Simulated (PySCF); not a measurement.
Level of theory: PySCF with PBE0-D3(BJ)/def2-TZVP. Gas-phase values, no solvent. One relaxed conformer stands for a flexible species; it need not be the lowest. 

Reference species (SMILES): `C1CCCC1` (neutral, multiplicity 1).

```
Property          Value
-------------  --------
HOMO           -8.69 eV
HOMO–LUMO gap   9.83 eV
```

Changed species: `C[C@@H]1C[C@@H]1C`.

Q: Predict the effect on the HOMO and HOMO–LUMO gap.

A: the HOMO rises by 1.09 eV, to -7.60 eV; the HOMO–LUMO gap decreases by 0.86 eV, to 8.97 eV.
